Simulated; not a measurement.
No I, configuration [Xe] 4f14 5d10 5f14 6p6 7s2 7p2 (not the ground configuration). Method: Dirac Kohn-Sham, PW91, spin-unpolarised, spherical densities, finite nucleus; open shells are shared between the two j in proportion to 2j + 1; Fermi nuclear charge, rms radius 5.9 fm (estimated from 0.836 A^(1/3) + 0.57 fm); computed with a radial shooting solver on a logarithmic mesh with Libxc functionals.

X-ray form factor f0, the Fourier transform of the density (f0(0) = 102):

| sin(theta)/lambda (1/angstrom) | f0 (electrons) |
|---|---|
| 0.05 | 100.115 |
| 0.1 | 96.036 |
| 0.15 | 91.532 |
| 0.2 | 86.999 |
| 0.25 | 82.432 |
| 0.3 | 77.892 |
| 0.4 | 69.363 |
| 0.5 | 62.039 |
| 0.6 | 55.965 |
| 0.8 | 46.715 |
| 1 | 40.069 |
| 1.25 | 33.875 |
| 1.5 | 28.901 |
| 2 | 21.158 |

Time and hardware: the calculation behind this needed 0.23 s of wall time on one thread (processor not recorded).
